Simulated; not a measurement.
CH10FNSi, singlet: a nudged elastic band.

Input (in.yaml):

```yaml
crystal:
  periodic: [false, false, false]
  atoms:
    - {symbol: Si, position_ang: [-0.918733, -0.201782, -1.270607]}
    - {symbol: H, position_ang: [0.010395, -1.339772, -1.001002]}
    - {symbol: H, position_ang: [-1.840582, -0.642145, -2.354142]}
    - {symbol: H, position_ang: [-1.733796, -0.006461, -0.038344]}
    - {symbol: C, position_ang: [0.017772, 1.341009, -1.727561]}
    - {symbol: H, position_ang: [1.034350, 0.288869, 1.666202]}
    - {symbol: F, position_ang: [1.353342, 1.138928, 1.327258]}
    - {symbol: H, position_ang: [0.199383, -1.665215, 1.318417]}
    - {symbol: N, position_ang: [0.465826, -1.142632, 2.145357]}
    - {symbol: H, position_ang: [0.624618, 1.177125, -2.620703]}
    - {symbol: H, position_ang: [-0.671468, 2.164149, -1.928880]}
    - {symbol: H, position_ang: [0.671374, 1.623462, -0.899461]}
    - {symbol: H, position_ang: [1.145940, -1.691073, 2.657443]}
    - {symbol: H, position_ang: [-0.358219, -1.044762, 2.726024]}
basis:
  gaussian: {orbitals: def2-SVP}
hamiltonian: {xc: pbe0, dispersion: d4}
neb:
  images: 5
  climbing: true
  max_iterations: 30
  initial_path: idpp
  climb: true
  final_atoms:
    - {symbol: Si, position_ang: [-1.314534, 0.929725, -0.373792]}
    - {symbol: H, position_ang: [0.746064, -2.606017, -1.210108]}
    - {symbol: H, position_ang: [-1.775420, -0.476685, -0.284519]}
    - {symbol: H, position_ang: [-2.371989, 1.751506, -1.020437]}
    - {symbol: C, position_ang: [0.304100, 1.097057, -1.253052]}
    - {symbol: H, position_ang: [0.296428, -0.030321, 2.123644]}
    - {symbol: F, position_ang: [-1.181351, 1.490742, 1.132525]}
    - {symbol: H, position_ang: [0.729544, -2.141115, -0.623041]}
    - {symbol: N, position_ang: [0.733353, -0.843971, 1.706037]}
    - {symbol: H, position_ang: [1.060511, 0.494858, -0.746731]}
    - {symbol: H, position_ang: [0.208117, 0.741098, -2.282777]}
    - {symbol: H, position_ang: [0.631106, 2.138942, -1.282818]}
    - {symbol: H, position_ang: [1.684646, -0.887808, 2.050487]}
    - {symbol: H, position_ang: [0.249625, -1.658310, 2.064582]}
```

Command:

```bash
dft run in.yaml --threads 8 --pin off --events-out ev --progress --plain --max-ram 19148MiB
```

The run's output:

```
Error: YAML parse error: error: line 26 column 3: unknown field `climb`, expected one of images, spring, climbing, order_check, relax_end_points, f_tol, exx_force_gate, max_iterations, max_displacement, density_extrapolation, optimiser, initial_path, freeze_fraction, magnetization_jump, magnetization_bend, levels_near_fermi, parallel_images, constraints, final_atoms
  --> <input>:26:3
   |
24 |   max_iterations: 30
25 |   initial_path: idpp
26 |   climb: true
   |   ^ unknown field `climb`, expected one of images, spring, climbing, order_check, relax_end_points, f_tol, exx_force_gate, max_iterations, max_displacement, density_extrapolation, optimiser, initial_path, freeze_fraction, magnetization_jump, magnetization_bend, levels_near_fermi, parallel_images, constraints, final_atoms
27 |   final_atoms:
28 |     - {symbol: Si, position_ang: [-1.314534, 0.929725, -0.373792]}
   |
```

The run took 0.05 s on 8 CPU threads of an Arm Neoverse V2 (shared host), with 0.61 GiB of host memory at its peak.


The program refused the input. The block holds a key that the program does not know.